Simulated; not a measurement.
CH$_{6}$O$_{2}$Sn (`[CH3][SnH]([OH])[OH]`). Total charge 0; spin multiplicity 1. Correlated methods include outer-core shells of Sn, which these sets cover unevenly. Sn: def2 effective core potential.

Z-matrix (Å, degrees):
```
C
Sn 1 2.120
H 1 1.090 2 110.0
H 1 1.090 2 108.6 3 -119.3
H 1 1.090 2 110.0 3 120.7
O 2 1.968 1 111.9 3 -168.9
O 2 1.967 1 103.5 3 76.5
H 2 1.704 1 120.0 3 -48.1
H 6 0.960 2 113.1 1 -57.3
H 7 0.960 2 113.6 1 -179.6
```

Give the diagnostics of a CCSD(T)/def2-TZVPP run (frozen core). (An estimate is asked.)

The program gave: T1 = 0.0131, largest single amplitude 0.022, largest double 0.019, (T) share of the correlation energy 3.3 %, 9 CCSD cycles. The RHF solution is stable towards an unrestricted one. T1 lies under the customary mark of 0.02 for closed shells.
